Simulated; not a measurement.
Consider the ligand exchange at a B–C bond: `BC(C)C` + `CB[SiH2]S` → `BS[SiH2]BC` + `CCC`.

Program: an electronic-structure code. Geometries: PBE0-D4/def2-TZVP. ΔE: electronic, gas phase. CBS: MP2 limit from def2 TZ/QZ plus the TZ coupled-cluster correction, frozen cores. Functionals use def2-TZVPP. B3LYP here is the variant with VWN-RPA as its local correlation; programs differ in this. One conformer a species, not always the lowest.

(1) Is it downhill or uphill in electronic energy at CCSD(T)/CBS, and by how much? (Best estimate.)

(2) What do these levels give: PBE-D4, r2SCAN-D4, PBE0-D4, B3LYP-D4, ωB97X-V, B2PLYP, r2SCAN, HF/def2-TZVPP, SCS-MP2/def2-TZVPP, CCSD(T)/def2-TZVPP, HF/def2-QZVPP, HF/CBS(def2)? (An estimate is asked.)

Largest T1 diagnostic among the species: 0.014.

Answers

(1) Computed: Downhill: ΔE = -1.04 eV.

(2) The program gave: PBE-D4 -1.10, r2SCAN-D4 -1.08, PBE0-D4 -1.06, B3LYP-D4 -1.06, ωB97X-V -0.99, B2PLYP -1.06, r2SCAN -1.08, HF/def2-TZVPP -0.95, SCS-MP2/def2-TZVPP -1.05, CCSD(T)/def2-TZVPP -1.05, HF/def2-QZVPP -0.95, HF/CBS(def2) -0.95 eV.

In def2-TZVPP, CCSD(T) changes the Hartree–Fock value by −0.10 eV (the triples alone add −0.04 eV) and MP2 changes it by −0.13 eV. From PBE to PBE0 (25 % exact exchange), in def2-TZVPP and without D4, ΔE moves by +0.04 eV.

Wall times of runs on species here (11 to 13 atoms): PBE-D4/def2-TZVPP single point (4 runs), 2.6 to 5.5 s each; CCSD(T)/def2-TZVPP single point (4 runs), 55 s to 6.8 min each. They ran on 2 to 4 threads of Arm Neoverse N1 or Arm Neoverse V2 (where recorded). Some hosts were shared, so the times are rough. The program was a development build.
